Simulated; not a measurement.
`C#C[SiH2]CC` + `BO` → `BO[SiH2]C#C` + ethane  (ligand exchange at the Si–C bond)

Gas-phase electronic energies from the program, PBE0-D4/def2-TZVP geometries. CCSD(T)/CBS is the MP2 limit (def2-TZVPP, def2-QZVPP) plus CCSD(T) − MP2 in def2-TZVPP, frozen cores. This one scheme is used for every species. DFT in def2-TZVPP. One conformer a species, not always the lowest.

Q: Is it downhill or uphill in electronic energy at CCSD(T)/CBS, and by how much? (Estimate.)

A: the program gave: Downhill: ΔE = -90.4 kJ/mol.

Q: What do these levels give: PBE-D4, PBE0-D4, ωB97X-V, ωB97M-V, PBE, r2SCAN, PBE0, MP2/def2-TZVPP, SCS-MP2/def2-TZVPP, HF/def2-QZVPP, MP2/def2-QZVPP, CCSD/CBS(def2)? (An estimate is asked.)

A: Computed: PBE-D4 -75.8, PBE0-D4 -80.8, ωB97X-V -88.8, ωB97M-V -87.7, PBE -78.6, r2SCAN -89.5, PBE0 -83.3, MP2/def2-TZVPP -90.1, SCS-MP2/def2-TZVPP -95.4, HF/def2-QZVPP -116.4, MP2/def2-QZVPP -91.0, CCSD/CBS(def2) -93.8 kJ/mol.

Largest T1 diagnostic among the species: 0.014.

From PBE to PBE0 (25 % exact exchange), in def2-TZVPP and without D4, ΔE moves by −4.7 kJ/mol. In def2-TZVPP, CCSD(T) changes the Hartree–Fock value by +24.9 kJ/mol (the triples alone add +3.4 kJ/mol) and MP2 changes it by +24.6 kJ/mol. The D4 term adds +4.4 kJ/mol with B3LYP and +2.6 kJ/mol with PBE0; it sums over pairs of atoms, weighted by their polarisabilities, and B3LYP, whose exchange is more repulsive, gets the larger term.

B3LYP here is the variant with VWN-RPA as its local correlation; programs differ in this.

Wall-clock times of runs on species here (5 to 13 atoms): PBE-D4/def2-TZVPP single point (4 runs), 0.75 to 2.7 s each on 2 to 4 threads; CCSD(T)/def2-QZVPP single point (2 runs), 37 s to 4.8 min each on 2 threads. They ran on Arm Neoverse V2 or Intel Xeon Platinum 8488C (where recorded). Some hosts were shared with other jobs. The program was a development build.
